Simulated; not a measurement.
Es2+, 97 electrons, occupied as [Rn] 5f10 7f1 (not the ground configuration). Method: scalar-relativistic Kohn-Sham, PBE, spin-polarised, spherical densities, point nucleus; open shells are filled with parallel spins first (spin-orbit coupling, left out, can overturn this in heavy ions); computed with a radial shooting solver on a logarithmic mesh with Libxc functionals.

Unscreened Slater integrals over Kohn-Sham orbitals (hartree). They are taken over the spin-up orbitals.

| integral | value |
|---|---|
| F0(7f,7f) | 0.090894 |
| F2(7f,7f) | 0.046711 |
| F4(7f,7f) | 0.032564 |
| F6(7f,7f) | 0.025140 |
| F0(7f,5f) | 0.13177 |
| F2(7f,5f) | 0.010788 |
| F4(7f,5f) | 0.0040211 |
| F6(7f,5f) | 0.0024490 |
| G0(7f,5f) | 0.0029189 |
| G2(7f,5f) | 0.0031837 |
| G4(7f,5f) | 0.0024470 |
| G6(7f,5f) | 0.0019046 |
| F0(7f,6p) | 0.12999 |
| F2(7f,6p) | 0.016223 |
| G2(7f,6p) | 0.0032267 |
| G4(7f,6p) | 0.0025305 |
| F0(7f,6s) | 0.13100 |
| G3(7f,6s) | 0.0012817 |
| F0(5f,5f) | 0.83912 |
| F2(5f,5f) | 0.41669 |
| F4(5f,5f) | 0.27214 |
| F6(5f,5f) | 0.19985 |
| F0(5f,6p) | 0.65347 |
| F2(5f,6p) | 0.28463 |
| G2(5f,6p) | 0.18048 |
| G4(5f,6p) | 0.13426 |
| F0(5f,6s) | 0.75926 |
| G3(5f,6s) | 0.23369 |
| F0(6p,6p) | 0.57431 |
| F2(6p,6p) | 0.31469 |
| F0(6p,6s) | 0.62986 |
| G1(6p,6s) | 0.38513 |
| F0(6s,6s) | 0.71461 |

Derived for the open shells (J is the average intra-shell exchange parameter used in DFT+U). 5f: F4/F2 = 0.653, F6/F2 = 0.480, J = (286 F2 + 195 F4 + 250 F6)/6435 = 0.03453 hartree. 7f: F4/F2 = 0.697, F6/F2 = 0.538, J = (286 F2 + 195 F4 + 250 F6)/6435 = 0.004040 hartree.

Time and hardware: the calculation behind this took 0.46 s on one thread (processor not recorded).
